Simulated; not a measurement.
All-electron atom: Pa in [Rn] 5f2 6d1 7s2. Method: scalar-relativistic Kohn-Sham, PBEsol, spin-polarised, spherical densities, finite nucleus; open shells are filled with parallel spins first (spin-orbit coupling, left out, can overturn this in heavy ions); Fermi nuclear charge, rms radius 5.6995 fm; hard spherical wall at 5 bohr; computed with a radial shooting solver on a logarithmic mesh with Libxc functionals.

Unscreened Slater integrals over Kohn-Sham orbitals (hartree). They are taken over the spin-up orbitals.

\begin{tabular}{lr}
integral & value \\ \hline
F0(6d,6d) & 0.34380 \\
F2(6d,6d) & 0.19330 \\
F4(6d,6d) & 0.13222 \\
F0(6d,7s) & 0.31495 \\
G2(6d,7s) & 0.12847 \\
F0(6d,5f) & 0.39999 \\
F2(6d,5f) & 0.15390 \\
F4(6d,5f) & 0.088037 \\
G1(6d,5f) & 0.11419 \\
G3(6d,5f) & 0.081511 \\
G5(6d,5f) & 0.060247 \\
F0(6d,6p) & 0.38801 \\
F2(6d,6p) & 0.18938 \\
G1(6d,6p) & 0.20536 \\
G3(6d,6p) & 0.12960 \\
F0(7s,7s) & 0.29769 \\
F0(7s,5f) & 0.35301 \\
G3(7s,5f) & 0.041674 \\
F0(7s,6p) & 0.34236 \\
G1(7s,6p) & 0.049161 \\
F0(5f,5f) & 0.58017 \\
F2(5f,5f) & 0.27953 \\
F4(5f,5f) & 0.17888 \\
F6(5f,5f) & 0.12996 \\
F0(5f,6p) & 0.51305 \\
F2(5f,6p) & 0.24111 \\
G2(5f,6p) & 0.18401 \\
G4(5f,6p) & 0.13105 \\
F0(6p,6p) & 0.47809 \\
F2(6p,6p) & 0.26050 \\
\end{tabular}

Derived for the open shells (J is the average intra-shell exchange parameter used in DFT+U). 5f: F4/F2 = 0.640, F6/F2 = 0.465, J = (286 F2 + 195 F4 + 250 F6)/6435 = 0.02289 hartree. 6d: Racah B = F2/49 - 5 F4/441 = 0.002446 hartree, C = 35 F4/441 = 0.01049 hartree, C/B = 4.29, F4/F2 = 0.684, J = (F2 + F4)/14 = 0.02325 hartree.

Run time: the run behind this needed 0.41 s of wall time on one thread (processor not recorded).
